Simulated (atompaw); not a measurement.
# Cutoff test, Nd (Z = 60), PAW (atompaw)

```
Element                 : neodymium
Generator               : atompaw 4.2.0.5
Type                    : PAW
Functional              : LDA (PW92)
Relativity              : scalar-relativistic
Frozen core             : [Kr] 4d10 5s2
Valence charge          : 12
Reference configuration : 4f4 5p6 5d0 6s1 6p0 (charge +1)
Partial waves           : 6s (bound): rc 3.00 bohr; 6s channel at 0.5 Ry: rc 3.00 bohr; 5p (bound): rc 2.35 bohr; 6p (bound, empty): rc 3.00 bohr; 5d (bound, empty): rc 3.00 bohr; 5d channel at 0.95 Ry: rc 3.00 bohr; 4f (bound): rc 1.75 bohr; 4f channel at -0.25 Ry: rc 1.75 bohr
Local potential         : bessel scheme, radius 2.30 bohr
Core correction         : smooth core density matched at 1.90 bohr
Augmentation charge     : sinc compensation charge, radius 2.25 bohr; PAW radius 3.00 bohr; waves and projectors: custom polynom vanderbiltortho
```

The pseudo-atom Hamiltonian at the reference potential is diagonalised in spherical Bessel functions j_l(qr) that vanish at 20 bohr, with q² up to the cutoff. All-electron valence levels (Ry): 6s -0.6210, 5p -2.0719, 6p -0.3952, 5d -0.5535, 4f -0.5819.

**Question.** How do the lowest levels (Ry) of each channel move with the cutoff, and are there ghosts?

**Answer.**

```csv
cutoff (Ry),s #1,s #2,p #1,p #2,d #1,d #2,f #1,f #2,Σ f·Δε (mRy)
8,-3.5941,-0.6208,-2.0269,-0.3950,-0.5512,-0.1524,-0.0848,0.0078,2258.2
12,-3.5960,-0.6210,-2.0706,-0.3951,-0.5531,-0.1528,-0.0856,0.0063,1993.1
21,-3.5968,-0.6210,-2.0717,-0.3952,-0.5535,-0.1529,-0.2453,-0.0761,1347.5
30,-3.5969,-0.6210,-2.0719,-0.3952,-0.5535,-0.1529,-0.5533,-0.0814,114.3
45,-3.5969,-0.6210,-2.0719,-0.3952,-0.5535,-0.1529,-0.5787,-0.0816,12.7
55,-3.5970,-0.6210,-2.0719,-0.3952,-0.5535,-0.1529,-0.5800,-0.0816,7.4
80,-3.5970,-0.6210,-2.0719,-0.3952,-0.5535,-0.1529,-0.5816,-0.0816,1.0
100,-3.5970,-0.6210,-2.0719,-0.3952,-0.5535,-0.1529,-0.5818,-0.0816,0.2
400,-3.5970,-0.6210,-2.0719,-0.3952,-0.5535,-0.1529,-0.5819,-0.0816,0.0
```

Result: ghost state, extra bound levels that the all-electron valence spectrum of the same l lacks: s at -48.9 eV (a true bound ghost makes a file unfit for plane-wave use); 10 mRy is reached at 55 Ry and 1 mRy at 80 Ry.

Run time: the atompaw run behind this took 30 s (wall time) on one thread (processor not recorded).
